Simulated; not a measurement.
Consider the formal exchange of groups at the Si–B bond: `C[Si](O)(S)BF` + CH₃OH → `C[SiH](O)S` + `COBF`.

Program: an electronic-structure code. Geometries: PBE0-D4/def2-TZVP. ΔE: electronic, gas phase. CCSD(T)/CBS adds triple-zeta CCSD(T) − MP2 to the extrapolated MP2 energy (def2 sets, frozen cores). This one scheme is used for every species. Functionals use def2-TZVPP. Each species was taken in one conformer, which may not be the lowest.

| species | ωB97X-V energy (Eh) |
| --- | --- |
| `C[Si](O)(S)BF` | -929.39668 |
| CH₃OH | -115.73250 |
| `C[SiH](O)S` | -804.65150 |
| `COBF` | -240.54904 |

Problem. Work out ΔE.

Solution. ΔE = (-804.65150) + (-240.54904) − (-929.39668) − (-115.73250) = -0.07136 Eh = -187.4 kJ/mol. CCSD(T)/CBS gives -188.1 kJ/mol.

Largest T1 diagnostic among the species: 0.013.

The D4 term adds +4.9 kJ/mol with B3LYP and +2.9 kJ/mol with PBE0; it sums over pairs of atoms, weighted by their polarisabilities, and B3LYP, whose exchange is more repulsive, gets the larger term. From PBE to PBE0 (25 % exact exchange), in def2-TZVPP and without D4, ΔE moves by −5.7 kJ/mol. In def2-TZVPP, CCSD(T) changes the Hartree–Fock value by +15.5 kJ/mol (the triples alone add +1.7 kJ/mol) and MP2 changes it by +10.2 kJ/mol.

B3LYP here is the variant with VWN-RPA as its local correlation; programs differ in this.

Wall-clock times of runs on species here (6 to 12 atoms): PBE0-D4/def2-TZVPP single point (4 runs), 1.2 to 3.8 s each on 2 threads, plus one NVIDIA H100 GPU for one of the runs; PBE0-D4/def2-TZVP vibrational analysis (3 runs), 29 s to 2.5 min each on 2 threads. They ran on AMD EPYC 7R13 or Arm Neoverse V2 (where recorded). Some hosts and some GPUs were shared with other jobs. The program was a development build.
